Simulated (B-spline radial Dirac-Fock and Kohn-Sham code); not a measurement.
Electron momentum distribution of Lr³⁺: Compton profiles

System: lawrencium as Lr³⁺, [Rn] 5f14, inside a Watson sphere of charge -3 and radius 2 Å (a model of the Madelung potential; inside it an electron's potential energy is raised by 21.6 eV).

Calculated with a radial B-spline solver, using the impulse approximation on Dirac-Fock densities. pz is in atomic units of momentum; subshell profiles are per electron, for a selection of subshells; open shells are spread over both j values by their weights.

| pz | J total | J 3p1/2 | J 4d5/2 | J 5d5/2 | J 6p3/2 |
| --- | --- | --- | --- | --- | --- |
| 0.8 | 8.539 | 0.0284 | 0.0508 | 0.118 | 0.295 |
| 1 | 8.071 | 0.0284 | 0.0508 | 0.118 | 0.238 |
| 1.2 | 7.582 | 0.0284 | 0.0508 | 0.118 | 0.177 |
| 1.4 | 7.123 | 0.0284 | 0.0508 | 0.117 | 0.123 |
| 1.6 | 6.720 | 0.0284 | 0.0508 | 0.116 | 0.0799 |
| 1.8 | 6.375 | 0.0284 | 0.0508 | 0.114 | 0.0504 |
| 2 | 6.076 | 0.0284 | 0.0508 | 0.111 | 0.0322 |
| 2.5 | 5.427 | 0.0284 | 0.0507 | 0.100 | 0.0171 |
| 3 | 4.795 | 0.0283 | 0.0505 | 0.0847 | 0.0163 |
| 4 | 3.586 | 0.0282 | 0.0494 | 0.0496 | 0.0114 |
| 5 | 2.710 | 0.0279 | 0.0468 | 0.0233 | 0.00464 |
| 7 | 1.870 | 0.0268 | 0.0366 | 0.00613 | 0.00170 |
| 10 | 1.249 | 0.0233 | 0.0174 | 0.00499 | 0.000959 |
| 15 | 0.6458 | 0.0146 | 0.00326 | 0.00111 | 0.000191 |
| 20 | 0.3742 | 0.00698 | 0.00223 | 0.000428 | 0.000146 |
| 30 | 0.1545 | 0.00137 | 0.00134 | 0.000294 | 1.94e-05 |
| 40 | 0.07620 | 0.000993 | 0.000445 | 0.000102 | 1.34e-05 |
| 60 | 0.02567 | 0.000687 | 4.26e-05 | 9.83e-06 | 6.36e-06 |
| 100 | 0.006497 | 0.000142 | < 1e-6 | < 1e-6 | < 1e-6 |

Question: What is the peak value J(0), and which subshell contributes most to it?

Answer: J(0) = 9.378. The 6p3/2 subshell gives the largest part, 16 %.

Mean momentum ⟨p⟩ by subshell (a.u.): 1s1/2 142, 2s1/2 50.0, 2p1/2 64.2, 2p3/2 47.3, 3s1/2 24.1, 3p1/2 28.6, 3p3/2 23.6, 3d3/2 28.3, 3d5/2 27.0, 4s1/2 13.0, 4p1/2 14.7, 4p3/2 12.6, 4d3/2 14.3, 4d5/2 13.7, 4f5/2 15.2, 4f7/2 15.0, 5s1/2 6.78, 5p1/2 7.33, 5p3/2 6.33, 5d3/2 6.54, 5d5/2 6.27, 5f5/2 5.37, 5f7/2 5.20, 6s1/2 2.85, 6p1/2 2.92, 6p3/2 2.33.
